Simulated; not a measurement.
Trial structure: BHCl, start shape: bent 120.

```xyz
3

B      0.2129     0.0000    -0.5211
H      1.2474     0.0000     0.0762
Cl    -1.4604     0.0000     0.4449
```
Charge 0, spin multiplicity 2.

Question: What does the optimisation end at, by frozen-core CCSD(T)/def2-TZVP, unrestricted?

Answer: After 6 energy evaluations the energy has fallen by 9.09 kcal/mol and the intended bonds are there, in a shape that is bent, 123°. The end point (Cs): minimum.

Final geometry:
```xyz
3

B      0.1422     0.0000    -0.4646
H      1.2071     0.0000     0.0738
Cl    -1.3494     0.0000     0.3909
```

At the end point <S²> of the reference = 0.75. Bonds are judged by distance (1.2 times the sum of covalent radii, 1.32 for bridging hydrogen, 1.5 where pieces are held stiffly; atoms across a flat four-ring of two O, N, S or halogen bridges, and doubly bridged s-block atoms, are not joined).
